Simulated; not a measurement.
The gradient vanishes at this geometry of [SiHF]+ (point group Cs).

```xyz
3

Si     0.0619     0.0783     0.5606
H     -0.8182    -1.0325    -0.0329
F      0.7563     0.9544    -0.5277
```
Charge +1, spin multiplicity 2.

Question: A frequency calculation with PBE-D3(BJ)/def2-TZVP, unrestricted follows. What does it show?

Answer: Minimum. Modes (cm⁻¹): 623, 978, 1863. The finite-difference Hessian keeps the D3 coordination weights fixed. At this point <S²> = 0.75.
